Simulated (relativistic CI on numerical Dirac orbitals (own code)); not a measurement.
**Crystal-field levels of Md4+, 5f11**

Calculated by Dirac-Coulomb-Breit CI, orbitals from a KLI potential per configuration, model QED (radiative potential, 1s self-energy scaled to tabulated hydrogen-like ionisation energies), valence Slater integrals scaled by 0.7, one configuration in a parametric crystal field (own radial code).

Field parameters in Wybourne normalisation; cubic f-shell fields have B⁴₄ = √(5/14) B⁴₀ and B⁶₄ = −√(7/2) B⁶₀. The field is a parameter set, without covalency.

S is read from ⟨S²⟩ = S(S + 1).

Levels (cm⁻¹, degeneracy): 0 (2), 335 (4), 422 (2), 1520 (4), 1843 (4), 8294 (2), 8853 (4), 9416 (4), 10799 (2), 10996 (4), 11355 (2), 11754 (4).

Q: Which field gives this pattern?
A. Oh, B40 = -5420, B60 = 1810 cm⁻¹
B. Oh, B40 = -3950, B60 = 2210 cm⁻¹
C. Oh, B40 = -7650, B60 = 1810 cm⁻¹

A: B. Oh, B40 = -3950, B60 = 2210 cm⁻¹, ground level with S = 1.41.
